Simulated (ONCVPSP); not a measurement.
# Scattering properties, ONCV potential for chromium (Cr)

```
Element                 : chromium (Cr)
Generator               : ONCVPSP 4.0.1
Type                    : optimised norm-conserving Vanderbilt (ONCV)
Functional              : PW91
Relativity              : scalar-relativistic
Frozen core             : [Ne] 3s2
Valence charge          : 12
Reference configuration : 3p6 3d5 4s1
Partial waves           : 4s: rc 3.05 bohr, ncon 5, nbas 9, qcut 2.6 1/bohr, 2 projectors, debl 0.4 Ha; 3p: rc 1.55 bohr, ncon 4, nbas 8, qcut 8.6 1/bohr, 2 projectors, debl 1.5 Ha; 3d: rc 1.40 bohr, ncon 4, nbas 9, qcut 11.8 1/bohr, local
Local potential         : the d channel
Core correction         : Teter function, fcfact 5.5, rcfact 1.75
```

In the p channel the program set the typed energies aside and used -1.671, 0.250 Ha.

The phase is arctan(r·R′/R) of the radial function R(r), unwrapped; energies in Ha, scanned from -3 to 5 Ha. A pole is an energy at which the radial function vanishes at the test radius. The pseudo phase is shifted by a multiple of π to meet the all-electron one at the reference energy, and phase errors are pseudo minus all-electron; the curves can meet again beyond the range given. Levels narrower than the energy grid can be missing from the lists of poles. Where the grid stepped over a known ghost or core level, its pole and its step of π were put in at the level’s energy.

For each channel, where are the poles, and over which energies does the pseudopotential scatter like the atom?

```tsv
channel	radius (bohr)	reference energy (Ha)	poles, all-electron	poles, pseudo	unbroken range about the reference energy with phases within 0.05 rad	phase error 1 Ha above the reference energy (rad)
s	3.10	-0.15	-2.72, 0.44, 3.23	0.44, 2.46, 4.00	-2.7 to 1.3	-0.001
p	1.58	-1.67	-1.18	-1.18	the whole range	-0.000
d	1.42	-0.11	0.95	1.02	below 1.8	+0.016
```

Note: ghosts flagged at negative energy: s at -202.5 eV; no localised positive-energy state flagged. A true bound ghost makes a file unfit for plane-wave use.

Phases in the d channel:

| E (Ha) | all-electron | pseudo |
| --- | --- | --- |
| -2.98 | 1.151 | 1.161 |
| -2.76 | 1.125 | 1.135 |
| -2.54 | 1.093 | 1.104 |
| -2.32 | 1.054 | 1.067 |
| -2.10 | 1.006 | 1.021 |
| -1.88 | 0.944 | 0.961 |
| -1.66 | 0.862 | 0.881 |
| -1.44 | 0.749 | 0.771 |
| -1.22 | 0.585 | 0.611 |
| -1.00 | 0.345 | 0.372 |
| -0.78 | 0.004 | 0.027 |
| -0.56 | -0.401 | -0.389 |
| -0.34 | -0.766 | -0.763 |
| -0.12 | -1.032 | -1.032 |
| 0.10 | -1.215 | -1.214 |
| 0.32 | -1.344 | -1.340 |
| 0.54 | -1.440 | -1.432 |
| 0.76 | -1.516 | -1.503 |
| 0.98 | -1.579 | -1.560 |
| 1.20 | -1.634 | -1.609 |
| 1.42 | -1.685 | -1.653 |
| 1.64 | -1.734 | -1.693 |
| 1.86 | -1.785 | -1.732 |
| 2.08 | -1.838 | -1.770 |
| 2.30 | -1.898 | -1.809 |
| 2.52 | -1.968 | -1.851 |
| 2.74 | -2.054 | -1.897 |
| 2.96 | -2.162 | -1.950 |
| 3.18 | -2.306 | -2.010 |
| 3.40 | -2.500 | -2.083 |
| 3.62 | -2.760 | -2.172 |
| 3.84 | -3.079 | -2.286 |
| 4.06 | -3.409 | -2.431 |
| 4.28 | -3.692 | -2.619 |
| 4.50 | -3.906 | -2.853 |
| 4.72 | -4.063 | -3.122 |
| 4.94 | -4.178 | -3.394 |

The ONCVPSP run behind this took 3.5 s (wall time) on one thread (processor not recorded).
